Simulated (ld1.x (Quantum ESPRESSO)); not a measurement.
## Building the TM potential for actinium (PBEsol, fully relativistic).

* Element: Ac (Z = 89)
* Generator: ld1.x (Quantum ESPRESSO) 7.5
* Type: norm-conserving Troullier–Martins (Kleinman–Bylander form)
* Functional: PBEsol
* Relativity: fully relativistic
* Frozen core: [Xe] 4f14 5d10 6s2
* Valence charge: 9
* Reference configuration: 6p6 6d1 7s2 7p0
* Partial waves: 7s (bound): rc 2.80 bohr; 6p (bound): rc 3.35 bohr; 6d (bound): rc 2.75 bohr; 5f channel at 0.5 Ry: rc 3.10 bohr
* Local potential: all-electron potential smoothed inside 2.25 bohr (lloc = -2)
* Core correction: none

Open shells are filled in proportion to 2j + 1 (rel_dist='average').

All-electron outer shells of the reference configuration (PBEsol, scalar-relativistic, ld1.x):

| shell | level (eV) | outermost node (bohr) | outermost maximum (bohr) |
| --- | --- | --- | --- |
| 5d | -80.10 | 0.45 | 0.86 |
| 6s | -40.65 | 0.83 | 1.45 |
| 6p | -20.14 | 0.95 | 1.75 |
| 7s | -3.97 | 1.90 | 3.76 |
| 6d | -2.27 | 1.17 | 2.65 |
| 7p | -1.16 | 2.40 | 5.20 |

What the tests gave:

- Cutoffs needed: 10 Ry and 30 Ry (the cutoffs (Ry, on a coarse ladder) from which the occupation-weighted sum of valence levels, in a spherical-Bessel basis at the reference potential, stays within 10 and 1 mRy of its value at 400 Ry)
- Ghost test: ghost states, extra bound levels that the all-electron valence spectrum of the same l lacks: s at -20.6 eV, f5/2 at -3.0 eV, f7/2 at -1.91 eV; a true bound ghost makes a file unfit for plane-wave use (spherical-Bessel basis up to 400 Ry, 20 bohr box)
- Largest excitation error: -122 meV (all-electron minus pseudo) for 6p5 6d1 7s2 7p0, out of 7 test configurations

Generation and tests took about 5.2 s on one core of a shared server CPU.
